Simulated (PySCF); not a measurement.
Isomers of C5H15NSi2.

All values: CAM-B3LYP/def2-SVPD (PySCF) at PBE0-D3(BJ)/def2-SVP geometries, gas phase, one conformer each. Core orbitals are frozen in the response; Δα² is half the sum of the squared differences of the principal polarisabilities.

**Question.** Rank by vertical ionisation energy (ΔSCF), highest first.
A. `[CH3:1][CH2:2]/[CH:3]=[CH:4]/[SiH2:5][NH:6][SiH2:7][CH3:8]` with C1–C2–C3–C4 -121°, C3–C4–Si5–N6 -120°, C4–Si5–N6–Si7 -125°, Si5–N6–Si7–C8 -113°
B. `[CH3:1][N:2]([CH3:3])[Si@H:4]1[CH2:5][CH2:6][CH2:7][SiH2:8]1` with C1–N2–Si4–C5 50°, N2–Si4–C5–C6 144°, Si4–C5–C6–C7 -53°, C5–C6–C7–Si8 53°, C6–C7–Si8–Si4 -27°
C. `[CH3:1]/[CH:2]=[CH:3]\[CH2:4][SiH2:5][SiH2:6][NH:7][CH3:8]` with C2–C3–C4–Si5 -98°, C3–C4–Si5–Si6 64°, C4–Si5–Si6–N7 179°, Si5–Si6–N7–C8 -53°

**Answer.** A (8.99 eV), C (8.52 eV), B (8.07 eV).

**Question.** Rank by polarisability anisotropy Δα, lowest first.
A. `[CH3:1][N:2]([CH3:3])[Si@H:4]1[CH2:5][CH2:6][CH2:7][SiH2:8]1` with C1–N2–Si4–C5 50°, N2–Si4–C5–C6 144°, Si4–C5–C6–C7 -53°, C5–C6–C7–Si8 53°, C6–C7–Si8–Si4 -27°
B. `[CH3:1][NH:2][Si@@H:3]1[CH2:4][CH2:5][C@H:6]([CH3:7])[SiH2:8]1` with C1–N2–Si3–C4 158°, N2–Si3–C4–C5 -83°, Si3–C4–C5–C6 -55°, C4–C5–C6–C7 -179°, C5–C6–Si8–Si3 -26°
C. `[CH3:1][SiH2:2]/[CH:3]=[CH:4]/[SiH2:5][N:6]([CH3:7])[CH3:8]` with C1–Si2–C3–C4 -119°, C3–C4–Si5–N6 123°, C4–Si5–N6–C7 150°
D. `[CH3:1]/[CH:2]=[CH:3]\[CH2:4][SiH2:5][SiH2:6][NH:7][CH3:8]` with C2–C3–C4–Si5 -98°, C3–C4–Si5–Si6 64°, C4–Si5–Si6–N7 179°, Si5–Si6–N7–C8 -53°
E. `[CH3:1][NH:2][Si@@H:3]1[CH2:4][CH2:5][C@@H:6]([CH3:7])[SiH2:8]1` with C1–N2–Si3–C4 163°, N2–Si3–C4–C5 -141°, Si3–C4–C5–C6 52°, C4–C5–C6–C7 178°, C5–C6–Si8–Si3 28°

**Answer.** B (3.68 Å³), A (4.34 Å³), E (4.89 Å³), D (5.39 Å³), C (8.47 Å³).

**Question.** Rank by HOMO energy, lowest first.
A. `[CH3:1][CH2:2]/[CH:3]=[CH:4]/[SiH2:5][NH:6][SiH2:7][CH3:8]` with C1–C2–C3–C4 -121°, C3–C4–Si5–N6 -120°, C4–Si5–N6–Si7 -125°, Si5–N6–Si7–C8 -113°
B. `[CH3:1][NH:2][Si@@H:3]1[CH2:4][CH2:5][C@@H:6]([CH3:7])[SiH2:8]1` with C1–N2–Si3–C4 163°, N2–Si3–C4–C5 -141°, Si3–C4–C5–C6 52°, C4–C5–C6–C7 178°, C5–C6–Si8–Si3 28°
C. `[CH3:1][N:2]([CH3:3])[Si@H:4]1[CH2:5][CH2:6][CH2:7][SiH2:8]1` with C1–N2–Si4–C5 50°, N2–Si4–C5–C6 144°, Si4–C5–C6–C7 -53°, C5–C6–C7–Si8 53°, C6–C7–Si8–Si4 -27°

**Answer.** A (-8.46 eV), B (-7.87 eV), C (-7.56 eV).

All values together:

```
                      SMILES  μ (D)  HOMO (eV)  LUMO (eV)  α (Å³)  Δα (Å³)  ΔSCF removal energy (eV)
CN[Si@@H]1CC[C@@H](C)[SiH2]1   1.29      -7.87       1.00   18.14     4.89                      8.47
 CN[Si@@H]1CC[C@H](C)[SiH2]1   1.12      -7.88       1.15   18.11     3.68                      8.48
      CN(C)[Si@H]1CCC[SiH2]1   0.94      -7.56       1.03   18.16     4.34                      8.07
       CC/C=C/[SiH2]N[SiH2]C   1.54      -8.46       0.73   18.68     8.37                      8.99
     C[SiH2]/C=C/[SiH2]N(C)C   0.14      -7.63       0.26   18.96     8.47                      8.18
       C/C=C\C[SiH2][SiH2]NC   0.82      -7.91       0.81   18.78     5.39                      8.52
```

Conformers: `[CH3:1][NH:2][Si@@H:3]1[CH2:4][CH2:5][C@@H:6]([CH3:7])[SiH2:8]1` with C1–N2–Si3–C4 163°, N2–Si3–C4–C5 -141°, Si3–C4–C5–C6 52°, C4–C5–C6–C7 178°, C5–C6–Si8–Si3 28°; `[CH3:1][NH:2][Si@@H:3]1[CH2:4][CH2:5][C@H:6]([CH3:7])[SiH2:8]1` with C1–N2–Si3–C4 158°, N2–Si3–C4–C5 -83°, Si3–C4–C5–C6 -55°, C4–C5–C6–C7 -179°, C5–C6–Si8–Si3 -26°; `[CH3:1][N:2]([CH3:3])[Si@H:4]1[CH2:5][CH2:6][CH2:7][SiH2:8]1` with C1–N2–Si4–C5 50°, N2–Si4–C5–C6 144°, Si4–C5–C6–C7 -53°, C5–C6–C7–Si8 53°, C6–C7–Si8–Si4 -27°; `[CH3:1][CH2:2]/[CH:3]=[CH:4]/[SiH2:5][NH:6][SiH2:7][CH3:8]` with C1–C2–C3–C4 -121°, C3–C4–Si5–N6 -120°, C4–Si5–N6–Si7 -125°, Si5–N6–Si7–C8 -113°; `[CH3:1][SiH2:2]/[CH:3]=[CH:4]/[SiH2:5][N:6]([CH3:7])[CH3:8]` with C1–Si2–C3–C4 -119°, C3–C4–Si5–N6 123°, C4–Si5–N6–C7 150°; `[CH3:1]/[CH:2]=[CH:3]\[CH2:4][SiH2:5][SiH2:6][NH:7][CH3:8]` with C2–C3–C4–Si5 -98°, C3–C4–Si5–Si6 64°, C4–Si5–Si6–N7 179°, Si5–Si6–N7–C8 -53°.

**Question.** By how much does the ΔSCF value exceed −ε(HOMO) over the species that have both?

**Answer.** By 0.51 to 0.61 eV, 0.57 eV on average, over 6 species.

Time and hardware: 6 timed runs behind this (TDDFT CAM-B3LYP/def2-SVPD; inputs of 23 atoms) took 3.8 to 13 min of wall time each (median 11 min), on one thread of Arm Neoverse N1 or Arm Neoverse V1. The hosts were shared with other jobs.
